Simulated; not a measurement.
Question: The mean radii <r> (bohr) of the occupied orbitals of an atom or ion are listed with their occupations. Method: scalar-relativistic Kohn-Sham, PBEsol, spin-polarised, spherical densities, finite nucleus; Fermi nuclear charge, rms radius of each element as measured or else 0.836 A^(1/3) + 0.57 fm; computed with a radial shooting solver on a logarithmic mesh with Libxc functionals.

| orbital | occ. | <r> |
|---|---|---|
| 1s up | 1 | 0.01051 |
| 1s down | 1 | 0.01051 |
| 2s up | 1 | 0.04410 |
| 2s down | 1 | 0.04410 |
| 2p up | 3 | 0.04359 |
| 2p down | 3 | 0.04359 |
| 3s up | 1 | 0.1147 |
| 3s down | 1 | 0.1147 |
| 3p up | 3 | 0.1232 |
| 3p down | 3 | 0.1232 |
| 3d up | 5 | 0.1133 |
| 3d down | 5 | 0.1133 |
| 4s up | 1 | 0.2450 |
| 4s down | 1 | 0.2450 |
| 4p up | 3 | 0.2720 |
| 4p down | 3 | 0.2720 |
| 4d up | 5 | 0.2809 |
| 4d down | 5 | 0.2808 |
| 4f up | 7 | 0.2679 |
| 4f down | 7 | 0.2679 |
| 5s up | 1 | 0.4873 |
| 5s down | 1 | 0.4874 |
| 5p up | 3 | 0.5601 |
| 5p down | 3 | 0.5601 |
| 5d up | 5 | 0.6370 |
| 5d down | 5 | 0.6367 |
| 6s up | 1 | 1.027 |
| 6s down | 1 | 1.020 |
| 6p up | 3 | 1.294 |
| 6p down | 3 | 1.277 |
| 5f up | 7 | 0.8039 |
| 5f down | 7 | 0.7971 |
| 7s up | 1 | 2.453 |
| 6d up | 5 | 1.879 |

Name the element and its charge. Open shells, if any, are filled with parallel spins first.

Answer: Z = 108, hassium, charge +2: Hs2+ in [Rn] 5f14 6d5 7s1. The 1s radius gives Z: for a bare nucleus <r> = (2 gamma + 1)/(2Z) with gamma = sqrt(1 - (Z/c)^2), 0.01033 bohr for Z = 108, and screening makes it slightly larger (0.01051 here). The occupations add up to 106, and the charge is Z minus that.

Time and hardware: the run behind this took 0.35 s (wall time) on one thread (processor not recorded).
